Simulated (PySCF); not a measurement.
## Fr⁵⁹⁺: ionisation energy

Fr⁵⁹⁺ [Ar] 3d10 (1S) → Fr⁶⁰⁺ [Ar] 3d9 (2D), as a difference of total energies. Computed with PySCF 2.14 in an even-tempered Gaussian basis (17 s from 16 bohr⁻², ratio 2.5; 13 p from 21 bohr⁻², ratio 2.5; 7 d from 21 bohr⁻², ratio 2.5; 4 f from 87 bohr⁻², ratio 2.7; 3 g from 130 bohr⁻², ratio 2.7), with the spin-free X2C one-electron Hamiltonian (Gaussian nucleus). Correlated levels: outer shells: [Ne] frozen; virtual orbitals above 40 to 60 times the deepest correlated orbital energy dropped. The calculations carry no spin-orbit coupling.

```json
{"method": "UHF", "ionisation energy (eV)": "6428.4"}
{"method": "LDA", "ionisation energy (eV)": "6424.0"}
{"method": "PBE0", "ionisation energy (eV)": "6425.2"}
{"method": "revPBE", "ionisation energy (eV)": "6423.3"}
{"method": "PBEsol", "ionisation energy (eV)": "6423.2"}
{"method": "MP2 (outer shells)", "ionisation energy (eV)": "6430.0"}
{"method": "SCS-MP2 (outer shells)", "ionisation energy (eV)": "6429.7"}
```

Task: Estimate what PBE gives.

Result: 6423.3 eV, closest to revPBE among the rows shown.

Task: Estimate what r2SCAN gives.

Result: 6426.0 eV, closest to PBE0 among the rows shown.

A first-order spin-orbit estimate (lowest level to lowest level, LS coupling) adds -57.806 eV.

Breit and QED terms and the two-electron picture change are absent.

For comparison: 6365 ± 7 eV (theoretical estimate listed by NIST; NIST Atomic Spectra Database, ionization energies).
